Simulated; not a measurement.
Basis sets compared for Cu(NCMe)(OH) (C₂H₄CuNO). The state is a singlet with charge 0. Geometry PBE0-D4/def2-SVP. The program on 2 threads of Intel Xeon 6975P-C on a shared host; times are rough, and most runs start from earlier orbitals.

```xyz
9

C    -0.580    0.417   -0.347
C    -1.602    1.285   -0.892
Cu    1.523   -1.371    0.779
N     0.236   -0.277    0.088
O     2.745   -2.500    1.397
H    -2.249    0.719   -1.578
H    -1.139    2.116   -1.444
H    -2.220    1.697   -0.080
H     3.284   -2.084    2.078
```

Binding counts from free atoms (C triplet, Cu doublet, N quartet, O triplet, H doublet) in the same basis, without a counterpoise term.

| level | functions | energy (Eh) | HOMO (eV) | LUMO (eV) | binding per atom (eV) | wall time |
| --- | --- | --- | --- | --- | --- | --- |
| PBE-D4/def2-SVP | 107 | -1848.2523 | -3.88 | -1.30 | 4.23 | 0.8 s |
| PBE0-D4/def2-SVP | 107 | -1848.2519 | -5.20 | -0.46 | 4.04 | 1.2 s |

Estimate the rows for PBE-D4/def2-TZVP (with forces), PBE0-D4/def2-TZVP.


```csv
level,functions,energy (Eh),HOMO (eV),LUMO (eV),binding per atom (eV),wall time
PBE-D4/def2-TZVP (with forces),193,-1848.7558,-4.42,-1.58,4.17,1.9 s
PBE0-D4/def2-TZVP,193,-1848.7432,-5.73,-0.66,4.00,2.5 s
```
